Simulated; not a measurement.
Total energies of CH$_{4}$AlNO, SMILES `N=C[O][AlH2]`.

Z-matrix (Å, degrees):
```
C
O 1 1.340
N 1 1.258 2 128.6
H 1 1.091 2 112.1 3 178.7
Al 2 1.708 1 137.3 3 39.8
H 3 1.021 1 111.9 2 -0.8
H 5 1.578 2 118.5 1 5.2
H 5 1.572 2 114.8 1 -175.4
```

Charge 0, multiplicity 1. The geometry is a stationary point of PBE0-D4/def2-TZVP. It is one conformer, not always the lowest. Basis def2-TZVPP.

RPA on PBE orbitals: Hartree–Fock energy of these orbitals -411.48241 Eh, correlation -1.09483 Eh (frozen core).

```tsv
functional	energy without D4 (Eh)	D4 term (kJ/mol)
PBE	-412.67961	-12.6
BLYP	-412.98014	-28.2
r2SCAN	-412.89631	-3.0
PBE0	-412.70501	-10.6
BHLYP	-412.92490	-15.3
CAM-B3LYP	-412.95454	-10.7
LC-ωPBE	-412.82154	–
ωB97X-V	-412.91926	–
B2PLYP	-412.77580	–
PBE-QIDH	-412.59160	–
```

Problem. Give the same for LDA (SPW92), revPBE, B97M-V, B3LYP, r2SCANh, r2SCAN0, HSE06 (plane-wave form), ωB97M-V. (Best estimate.)

Solution. The program gave:
```json
{"functional": "LDA (SPW92)", "energy without D4 (Eh)": "-410.60314", "D4 term (kJ/mol)": "–"}
{"functional": "revPBE", "energy without D4 (Eh)": "-412.90938", "D4 term (kJ/mol)": "-40.5"}
{"functional": "B97M-V", "energy without D4 (Eh)": "-412.93115", "D4 term (kJ/mol)": "–"}
{"functional": "B3LYP", "energy without D4 (Eh)": "-413.04519", "D4 term (kJ/mol)": "-20.4"}
{"functional": "r2SCANh", "energy without D4 (Eh)": "-412.88346", "D4 term (kJ/mol)": "-3.2"}
{"functional": "r2SCAN0", "energy without D4 (Eh)": "-412.86522", "D4 term (kJ/mol)": "-3.6"}
{"functional": "HSE06 (plane-wave form)", "energy without D4 (Eh)": "-412.69049", "D4 term (kJ/mol)": "-9.9"}
{"functional": "ωB97M-V", "energy without D4 (Eh)": "-412.93881", "D4 term (kJ/mol)": "–"}
```

B3LYP takes the VWN-RPA correlation (the form of Gaussian; ORCA's B3LYP/G). HSE06 is the plane-wave form, built on full-range PBE exchange. The double hybrids freeze the cores in their second-order part.

LC-ωPBE has ω = 0.4 bohr⁻¹.

Wall-clock times of runs on this molecule (8 atoms): LC-wPBE/def2-TZVPP single point, 2.6 s; PBE0-D4/def2-TZVPP single point, 2.8 s; wB97X-V/def2-TZVPP single point, 8.5 s; wB97M-V/def2-TZVPP single point, 11 s; PBE0-D4/def2-TZVP vibrational analysis, 99 s; PBE0-D4/def2-TZVP relaxation, 1.9 min. They ran on 2 threads of Arm Neoverse V1. The hosts were shared, so the times are rough. The program was a development build.
